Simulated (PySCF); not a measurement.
# Yb(CH3)3: from a saddle point downhill

PySCF 2.14.0, RKS BP86, Yb lcecp-1-SVP with ECP59, C def2-SVP, H def2-SVP; non-relativistic Hamiltonian with scalar-relativistic core potentials where named; density fitting; no spin-orbit coupling. Relaxed within the symmetry of its start, the geometry (C3h) is

```xyz
13

Yb    0.0000    0.0000    0.0000
C     2.3544   -0.0104    0.0000
H     2.7913    0.5168   -0.8844
H     2.7913    0.5168    0.8844
H     2.8081   -1.0310    0.0000
C    -1.1682    2.0442    0.0000
H    -1.8433    2.1590   -0.8844
H    -1.8433    2.1590    0.8844
H    -0.5112    2.9474    0.0000
C    -1.1863   -2.0338    0.0000
H    -0.9481   -2.6758   -0.8844
H    -0.9481   -2.6758    0.8844
H    -2.2969   -1.9164    0.0000
```

and its lowest harmonic modes are -74, -56, -56, -47, 96, 96 cm⁻¹ (negative: unstable). It was moved along the lowest mode and relaxed again, within the group C3 that the move left.

**Question.** Where does it end, and how much lower?

**Answer.** In C3, 0.115 eV lower, after 18 steps:
```xyz
13

Yb    0.0000    0.0000   -0.8087
C     2.1743   -0.0042    0.0258
H     2.9553    0.3418   -0.6953
H     2.2469    0.6792    0.9059
H     2.4920   -1.0133    0.3792
C    -1.0835    1.8851    0.0258
H    -1.7736    2.3885   -0.6953
H    -1.7116    1.6063    0.9059
H    -0.3684    2.6648    0.3792
C    -1.0908   -1.8809    0.0258
H    -1.1817   -2.7302   -0.6953
H    -0.5353   -2.2855    0.9059
H    -2.1236   -1.6515    0.3792
```

**Question.** How do the contacts change?

**Answer.** 
| contact | saddle (Å) | end (Å) |
| --- | --- | --- |
| Yb1–C2 (CH3) | 2.354 | 2.329 |
| Yb1–C6 (CH3) | 2.354 | 2.329 |
| Yb1–C10 (CH3) | 2.354 | 2.329 |


No frequency check is given for the end, and other unstable modes may remain.

An lcecp potential fixes the number of 4f electrons, so in runs with it no electron can move into or out of that shell.

State: singlet in the valence, with the 4f electrons in the core potential.

Timing: 3 timed runs behind this (inputs of 13 atoms) took 1.7 to 4.6 min of wall time each, on 2 threads of Intel Xeon Platinum 8259CL (Skylake/Cascade Lake). The hosts were shared, so the times are rough.
